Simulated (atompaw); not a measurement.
## fluorine PAW (atompaw): all-electron and pseudo phase curves

atompaw 4.2.0.5 input, output lines left out:

```
F 9
LDA-PW scalarrelativistic loggrid 1500 logderivrange -4 5 226
2 2 0 0 0 0
2 0 1.75
2 1 5.25
0 0 0
c
v
v
1
1.80 1.50 1.30 1.15
y
-1.6
n
y
-0.25
n
custom polynom2 7 10 vanderbiltortho sinc
bessel
1.80
1.80
1.80
1.80
```

The phase is arctan(r·u′/u) with u = r·R(r), unwrapped; energies in Ry, scanned from -4 to 5 Ry. A pole is an energy at which the radial function vanishes at the test radius. The pseudo phase is shifted by a multiple of π to meet the all-electron one at the reference energy, and phase errors are pseudo minus all-electron; the curves can meet again beyond the range given. Levels narrower than the energy grid can be missing from the lists of poles.

```csv
channel,radius (bohr),reference energy (Ry),"poles, all-electron","poles, pseudo",unbroken range about the reference energy with phases within 0.05 rad,phase error 1 Ry above the reference energy (rad)
s,1.81,-2.19,-1.65,-1.65,the whole range,-0.000
p,1.81,-0.84,-0.23,-0.23,below 3.2,+0.000
```

Phases in the s channel:

```json
{"E (Ry)": "-4.00", "all-electron": "1.197", "pseudo": "1.197"}
{"E (Ry)": "-3.52", "all-electron": "1.118", "pseudo": "1.118"}
{"E (Ry)": "-3.04", "all-electron": "0.930", "pseudo": "0.930"}
{"E (Ry)": "-2.56", "all-electron": "0.068", "pseudo": "0.068"}
{"E (Ry)": "-2.08", "all-electron": "-1.301", "pseudo": "-1.301"}
{"E (Ry)": "-1.60", "all-electron": "-1.589", "pseudo": "-1.589"}
{"E (Ry)": "-1.12", "all-electron": "-1.699", "pseudo": "-1.699"}
{"E (Ry)": "-0.64", "all-electron": "-1.768", "pseudo": "-1.768"}
{"E (Ry)": "-0.16", "all-electron": "-1.824", "pseudo": "-1.824"}
{"E (Ry)": "0.32", "all-electron": "-1.880", "pseudo": "-1.880"}
{"E (Ry)": "0.80", "all-electron": "-1.943", "pseudo": "-1.944"}
{"E (Ry)": "1.28", "all-electron": "-2.023", "pseudo": "-2.024"}
{"E (Ry)": "1.76", "all-electron": "-2.134", "pseudo": "-2.136"}
{"E (Ry)": "2.24", "all-electron": "-2.302", "pseudo": "-2.308"}
{"E (Ry)": "2.72", "all-electron": "-2.578", "pseudo": "-2.593"}
{"E (Ry)": "3.20", "all-electron": "-3.021", "pseudo": "-3.051"}
{"E (Ry)": "3.68", "all-electron": "-3.548", "pseudo": "-3.585"}
{"E (Ry)": "4.16", "all-electron": "-3.946", "pseudo": "-3.977"}
{"E (Ry)": "4.64", "all-electron": "-4.188", "pseudo": "-4.212"}
```

Cost: the atompaw run behind this needed 2.2 s on one thread (processor not recorded).
